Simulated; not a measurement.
Reactions of CH5AlClN (`[CH3][Al]([NH2])[Cl]`).

Gas-phase electronic energies from the program, PBE0-D4/def2-TZVP geometries. CCSD(T)/CBS is the MP2 limit (def2-TZVPP, def2-QZVPP) plus CCSD(T) − MP2 in def2-TZVPP, frozen cores. This one scheme is used for every species. Triplets are unrestricted, without spin–orbit coupling. For Ge, Ti outer-core shells are correlated without core-valence functions, which leaves a few kJ/mol of doubt a bond. Scalar relativity is left out up to krypton. Each species was taken in one conformer, which may not be the lowest.

Question: Order these by ΔE at CCSD(T)/CBS, lowest first. (Estimate.)
A. `[CH3][Al]([NH2])[Cl]` + `CO[SiH2][O][GeH3]` → `C[O][Al]([NH2])[Cl]` + `C[SiH2][O][GeH3]`
B. `[CH3][Al]([NH2])[Cl]` + `C[SiH2]C[S][AlH2]` → `C[SiH2][Al]([CH3])[Cl]` + `NC[S][AlH2]`
C. `[CH3][Al]([NH2])[Cl]` + HCl → `[NH2][Al]([Cl])[Cl]` + CH₄
D. `[CH3][Al]([NH2])[Cl]` → `[CH2]` (triplet) + `[NH2][AlH][Cl]`
E. `[CH3][Al]([NH2])[Cl]` + `BC(=N)F` → `[CH3][Al]([NH2])[C](=N)F` + `BCl`
F. `[CH3][Al]([NH2])[Cl]` + `[CH3][Ti]([OH])([OH])[F]` → `[CH3][Al]([CH3])[NH2]` + `[OH][Ti]([OH])([F])[Cl]`

Answer: C (-1.67 eV), A (-0.20 eV), F (+0.05 eV), E (+0.66 eV), B (+1.50 eV), D (+5.00 eV).

Largest T1 diagnostic: 0.024, for `[OH][Ti]([OH])([F])[Cl]`.

Wall-clock times of runs on species here: PBE0-D4/def2-TZVP vibrational analysis (15 runs), 1.5 s to 3.3 min each. They ran on 2 to 4 threads of various AMD EPYC, Arm Neoverse and Intel Xeon processors (where recorded). Some shared hosts; development build.
